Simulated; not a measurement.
Values are calculated unless marked as measured or tabulated.
Tl+, 80 electrons, occupied as [Xe] 4f14 5d9 6s2 6p1 (not the ground configuration). Code: a radial shooting solver on a logarithmic mesh with Libxc functionals. Model: Dirac Kohn-Sham, PBE, spin-unpolarised, spherical densities, finite nucleus; open shells are shared between the two j in proportion to 2j + 1; Fermi nuclear charge, rms radius 5.4759 fm.

Unscreened Slater integrals over Kohn-Sham orbitals (cm^-1). Large and small components are both included.

integral,value
"F0(6p3/2,6p3/2)",62676
"F2(6p3/2,6p3/2)",33712
"F0(6p3/2,6p1/2)",66025
"G2(6p3/2,6p1/2)",34500
"F0(6p3/2,6s1/2)",71134
"G1(6p3/2,6s1/2)",40849
"F0(6p3/2,5d5/2)",78026
"F2(6p3/2,5d5/2)",23254
"G1(6p3/2,5d5/2)",9254.6
"G3(6p3/2,5d5/2)",7672.3
"F0(6p1/2,6p1/2)",70175
"F0(6p1/2,6s1/2)",76735
"G1(6p1/2,6s1/2)",50181
"F0(6p1/2,5d5/2)",86219
"G3(6p1/2,5d5/2)",11461
"F0(6s1/2,6s1/2)",86092
"F0(6s1/2,5d5/2)",101790
"G2(6s1/2,5d5/2)",23067
"F0(5d5/2,5d5/2)",145460
"F2(5d5/2,5d5/2)",75598
"F4(5d5/2,5d5/2)",50255

The calculation behind this took 0.17 s of wall time on one thread of Arm Neoverse V2. The host was shared with other jobs.
